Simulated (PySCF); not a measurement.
PySCF input (HF/def2-TZVPD):

```python
from pyscf import gto, scf, dft

mol = gto.M(
    atom='''
    Ge    0.00474138   -0.00523011    0.31730898
    F     0.69536119    1.27057939   -0.55383190
    F    -0.71221944   -1.25198345   -0.57437779
    ''',
    basis='def2-tzvpd',
    charge=1,
    spin=1,
    verbose=4,
)

mf = scf.UHF(mol).density_fit(auxbasis='def2-universal-jkfit')
mf.conv_tol = 1e-9
mf.max_cycle = 100
mf.max_memory = 1500
mf.kernel()
if not mf.converged:
    mf = mf.newton()
    mf.kernel(mf.make_rdm1())
for _ in range(2):
    mo, _, stable, _ = mf.stability(return_status=True)
    if stable:
        break
    mf.kernel(mf.make_rdm1(mo, mf.mo_occ))
mf.analyze()
```

Output:

```
PySCF version 2.14.0

[INPUT] verbose = 4
[INPUT] num. atoms = 3
[INPUT] num. electrons = 49
[INPUT] charge = 1
[INPUT] spin (= nelec alpha-beta = 2S) = 1
[INPUT] symmetry False subgroup None
[INPUT] Mole.unit = angstrom
[INPUT] Symbol           X                Y                Z      unit          X                Y                Z       unit  Magmom
[INPUT]  1 Ge     0.004741380000  -0.005230110000   0.317308980000 AA    0.008959909652  -0.009883475501   0.599627069065 Bohr   0.0
[INPUT]  2 F      0.695361190000   1.270579390000  -0.553831900000 AA    1.314042206752   2.401047066617  -1.046590610048 Bohr   0.0
[INPUT]  3 F     -0.712219440000  -1.251983450000  -0.574377790000 AA   -1.345899682191  -2.365905832988  -1.085416715133 Bohr   0.0

nuclear repulsion = 194.962312685356
number of shells = 46
number of NR pGTOs = 216
number of NR cGTOs = 134
basis = def2-tzvpd
ecp = {}

******** <class 'pyscf.df.df_jk.DFUHF'> ********
method = DFUHF
initial guess = minao
damping factor = 0
level_shift factor = 0
DIIS = <class 'pyscf.scf.diis.CDIIS'>
diis_start_cycle = 1
diis_space = 8
diis_damp = 0
SCF conv_tol = 1e-09
SCF conv_tol_grad = None
SCF max_cycles = 100
direct_scf = False
number electrons alpha = 25  beta = 24
Set gradient conv threshold to 3.16228e-05
******** <class 'pyscf.df.df.DF'> ********
auxbasis = def2-universal-jkfit
init E= -2273.65232592979
  alpha nocc = 25  HOMO = -0.299579849094279  LUMO = -0.0173843916803094
  beta  nocc = 24  HOMO = -0.668032343337135  LUMO = -0.299579849094279

WARN: HOMO -0.299579849094279 >= LUMO -0.299579849094279

cycle= 1 E= -2273.89898609584  delta_E= -0.247  |g|= 0.562  |ddm|= 1.15
  alpha nocc = 25  HOMO = -0.770975743086197  LUMO = -0.266415864883868
  beta  nocc = 24  HOMO = -0.833290370170578  LUMO = -0.420751652903633
  HOMO = -0.770975743086  LUMO = -0.420751652904  gap/eV = 9.53008
cycle= 2 E= -2273.98560512744  delta_E= -0.0866  |g|= 0.439  |ddm|= 0.664
  alpha nocc = 25  HOMO = -0.775518054581646  LUMO = -0.22912121597485
  beta  nocc = 24  HOMO = -0.919477055785603  LUMO = -0.380783008691715
  HOMO = -0.775518054582  LUMO = -0.380783008692  gap/eV = 10.74129
cycle= 3 E= -2274.03143876312  delta_E= -0.0458  |g|= 0.0466  |ddm|= 0.201
  alpha nocc = 25  HOMO = -0.767107681803338  LUMO = -0.210121604858358
  beta  nocc = 24  HOMO = -0.90763793697058  LUMO = -0.346926844289584
  HOMO = -0.767107681803  LUMO = -0.34692684429  gap/eV = 11.43370
cycle= 4 E= -2274.03373054481  delta_E= -0.00229  |g|= 0.0187  |ddm|= 0.0781
  alpha nocc = 25  HOMO = -0.771144049124835  LUMO = -0.209752166429453
  beta  nocc = 24  HOMO = -0.910177815357634  LUMO = -0.341457620976598
  HOMO = -0.771144049125  LUMO = -0.341457620977  gap/eV = 11.69236
[...]
  beta  nocc = 24  HOMO = -0.908260699179653  LUMO = -0.339868903297877
  HOMO = -0.772149170272  LUMO = -0.339868903298  gap/eV = 11.76295
Extra cycle  E= -2274.03426127501  delta_E= -6.91e-11  |g|= 5.35e-06  |ddm|= 1.17e-05
converged SCF energy = -2274.03426127501  <S^2> = 0.76354106  2S+1 = 2.0134955
uhf_internal: lowest eigs of H = [0.33697669 0.34536779 0.40829442]
<class 'pyscf.df.df_jk.DFUHF'> wavefunction is stable in the internal stability analysis
**** SCF Summaries ****
Total Energy =                       -2274.034261275011886
Nuclear Repulsion Energy =             194.962312685355812
One-electron Energy =                -3546.603723723329495
Two-electron Energy =                 1077.607149762962081
Two-electron Coulomb Energy =         1175.114938393747025
DFT Exchange-Correlation Energy =      -97.507788630784944
HOMO-LUMO gap [eV] =                    11.762945213463894
**** MO energy ****
                             alpha | beta                alpha | beta
MO #1   energy= -405.659822464236  | -405.656487960828  occ= 1 | 1
MO #2   energy= -52.5595743619977  | -52.5560766807665  occ= 1 | 1
MO #3   energy= -46.6481081678344  | -46.6474017049148  occ= 1 | 1
MO #4   energy= -46.646950524787   | -46.6437796431038  occ= 1 | 1
MO #5   energy= -46.6447166557479  | -46.6433005953749  occ= 1 | 1
MO #6   energy= -26.5849275297606  | -26.5752989042382  occ= 1 | 1
MO #7   energy= -26.58492370073    | -26.5752897660775  occ= 1 | 1
MO #8   energy= -7.60735086902633  | -7.59724398457804  occ= 1 | 1
MO #9   energy= -5.58388338712941  | -5.57884370707296  occ= 1 | 1
MO #10  energy= -5.58091011849853  | -5.57368164133453  occ= 1 | 1
MO #11  energy= -5.57325889725116  | -5.56984519861615  occ= 1 | 1
MO #12  energy= -2.0660529332926   | -2.06040076394069  occ= 1 | 1
MO #13  energy= -2.06408411450362  | -2.05961184665745  occ= 1 | 1
MO #14  energy= -2.05581677106223  | -2.05171645792028  occ= 1 | 1
MO #15  energy= -2.05294996058277  | -2.05104441706904  occ= 1 | 1
MO #16  energy= -2.05111057422457  | -2.04585367563447  occ= 1 | 1
MO #17  energy= -1.86392299989444  | -1.83480371355226  occ= 1 | 1
MO #18  energy= -1.84767043667847  | -1.81848998439925  occ= 1 | 1
MO #19  energy= -1.07401166718098  | -1.01248051521755  occ= 1 | 1
MO #20  energy= -0.992522097896776 | -0.932697347999676 occ= 1 | 1
MO #21  energy= -0.950172412060118 | -0.924853146985339 occ= 1 | 1
MO #22  energy= -0.940397029954827 | -0.913966957178169 occ= 1 | 1
MO #23  energy= -0.920768317732226 | -0.913186910621787 occ= 1 | 1
MO #24  energy= -0.918744067259426 | -0.908260699179653 occ= 1 | 1
MO #25  energy= -0.772149170272087 | -0.339868903297877 occ= 1 | 0
MO #26  energy= -0.262749670306597 | -0.210657505635666 occ= 0 | 0
MO #27  energy= -0.140246204592492 | -0.112835279652578 occ= 0 | 0
MO #28  energy= -0.126730948998756 | -0.0884391044036073 occ= 0 | 0
MO #29  energy= -0.0911528648574403 | -0.0763184871496833 occ= 0 | 0
MO #30  energy= -0.0228337125758784 | -0.0202393195822171 occ= 0 | 0
MO #31  energy= -0.0203433851180132 | -0.017423555960237 occ= 0 | 0
MO #32  energy= -0.0105399915581463 | -0.00498948786278056 occ= 0 | 0
MO #33  energy= -0.00665272997709528 | -0.00372362115145969 occ= 0 | 0
MO #34  energy= -0.00425776670506908 | -0.00220625675085387 occ= 0 | 0
MO #35  energy= 0.00595257575201333 | 0.00957059602682553 occ= 0 | 0
MO #36  energy= 0.0123217106746743 | 0.0224320780828024 occ= 0 | 0
MO #37  energy= 0.0327005264174214 | 0.0528757718023974 occ= 0 | 0
MO #38  energy= 0.0665745133381367 | 0.067313115347529  occ= 0 | 0
MO #39  energy= 0.0739231442978085 | 0.075054197481192  occ= 0 | 0
MO #40  energy= 0.0813761204962338 | 0.0839049915984559 occ= 0 | 0
MO #41  energy= 0.186996646180205  | 0.207094576999467  occ= 0 | 0
MO #42  energy= 0.19532061540267   | 0.207330917859045  occ= 0 | 0
MO #43  energy= 0.206344386490086  | 0.219712755554151  occ= 0 | 0
MO #44  energy= 0.206525436478311  | 0.224547079634486  occ= 0 | 0
MO #45  energy= 0.23930089963715   | 0.247773325243736  occ= 0 | 0
MO #46  energy= 0.276752776710226  | 0.285054679537741  occ= 0 | 0
MO #47  energy= 0.283582085783655  | 0.287368459110782  occ= 0 | 0
MO #48  energy= 0.286935182986724  | 0.305113605569896  occ= 0 | 0
MO #49  energy= 0.307911422574234  | 0.318408742543991  occ= 0 | 0
MO #50  energy= 0.376384566947425  | 0.387231431666233  occ= 0 | 0
MO #51  energy= 0.3969043233968    | 0.401382430986539  occ= 0 | 0
MO #52  energy= 0.404642741573143  | 0.416314959337308  occ= 0 | 0
MO #53  energy= 0.439760244714862  | 0.449620519794891  occ= 0 | 0
MO #54  energy= 0.490279102292991  | 0.48987293187355   occ= 0 | 0
MO #55  energy= 0.501105189887252  | 0.506840513208552  occ= 0 | 0
MO #56  energy= 0.545899709994189  | 0.558246800487809  occ= 0 | 0
MO #57  energy= 0.557518774533695  | 0.559004759065302  occ= 0 | 0
MO #58  energy= 0.564632209733761  | 0.569368094584469  occ= 0 | 0
MO #59  energy= 0.618540256124976  | 0.623218960909718  occ= 0 | 0
MO #60  energy= 0.648255962716325  | 0.657015939435988  occ= 0 | 0
MO #61  energy= 0.699423638633171  | 0.707178981275616  occ= 0 | 0
MO #62  energy= 0.75272877964106   | 0.760060470759987  occ= 0 | 0
MO #63  energy= 0.784674214213473  | 0.789195659590592  occ= 0 | 0
MO #64  energy= 0.797819350627723  | 0.799523311112294  occ= 0 | 0
MO #65  energy= 0.858578864476659  | 0.871132992166548  occ= 0 | 0
MO #66  energy= 0.890542780824282  | 0.915059470049883  occ= 0 | 0
MO #67  energy= 0.92150932711123   | 0.947933594386147  occ= 0 | 0
MO #68  energy= 0.934999375170174  | 0.947998108359884  occ= 0 | 0
MO #69  energy= 0.984034284574544  | 1.00589612997843   occ= 0 | 0
MO #70  energy= 1.00502273447042   | 1.01975419827713   occ= 0 | 0
MO #71  energy= 1.03700751713281   | 1.04195920488707   occ= 0 | 0
MO #72  energy= 1.03928595844849   | 1.05913849886246   occ= 0 | 0
MO #73  energy= 1.05641707673084   | 1.06400721977926   occ= 0 | 0
MO #74  energy= 1.12634419383696   | 1.13615170619646   occ= 0 | 0
MO #75  energy= 1.12997067715546   | 1.14100132991764   occ= 0 | 0
MO #76  energy= 1.18716873893443   | 1.19101164394416   occ= 0 | 0
MO #77  energy= 1.19725411476664   | 1.20472500160088   occ= 0 | 0
MO #78  energy= 1.26418613614179   | 1.27467904267467   occ= 0 | 0
MO #79  energy= 1.2710746168573    | 1.28805343733169   occ= 0 | 0
MO #80  energy= 1.32293620350904   | 1.33337647930343   occ= 0 | 0
MO #81  energy= 1.52291402686084   | 1.54340491059457   occ= 0 | 0
MO #82  energy= 2.2802020687906    | 2.28151466998627   occ= 0 | 0
MO #83  energy= 2.30728488094627   | 2.31148128651395   occ= 0 | 0
MO #84  energy= 2.31252885653444   | 2.31552296469327   occ= 0 | 0
MO #85  energy= 2.32738616475832   | 2.3299207978303    occ= 0 | 0
MO #86  energy= 2.39000265707249   | 2.40028265647161   occ= 0 | 0
MO #87  energy= 2.42837515302591   | 2.44170326911263   occ= 0 | 0
MO #88  energy= 2.48537338722684   | 2.50360944174239   occ= 0 | 0
MO #89  energy= 2.49992298045147   | 2.51027413668382   occ= 0 | 0
MO #90  energy= 2.53048318145791   | 2.54427025906391   occ= 0 | 0
MO #91  energy= 2.68209659709764   | 2.69642626013048   occ= 0 | 0
MO #92  energy= 2.70191955039805   | 2.71653100749003   occ= 0 | 0
MO #93  energy= 2.73651213977623   | 2.75121304429026   occ= 0 | 0
MO #94  energy= 2.76115850343518   | 2.76849529138376   occ= 0 | 0
MO #95  energy= 2.92777593859472   | 2.94003362709593   occ= 0 | 0
MO #96  energy= 3.00111112031107   | 3.01566287870116   occ= 0 | 0
MO #97  energy= 3.52519508898722   | 3.52957132569615   occ= 0 | 0
MO #98  energy= 3.60465865020395   | 3.60883362121786   occ= 0 | 0
MO #99  energy= 3.60916634422758   | 3.61952429563208   occ= 0 | 0
MO #100 energy= 3.65013515792929   | 3.65621449099213   occ= 0 | 0
MO #101 energy= 3.98038977067098   | 4.0022147308331    occ= 0 | 0
MO #102 energy= 3.99484037339735   | 4.00465824001811   occ= 0 | 0
MO #103 energy= 4.01943313011034   | 4.03768461834295   occ= 0 | 0
MO #104 energy= 4.20673434162514   | 4.23795371261392   occ= 0 | 0
[...]
```
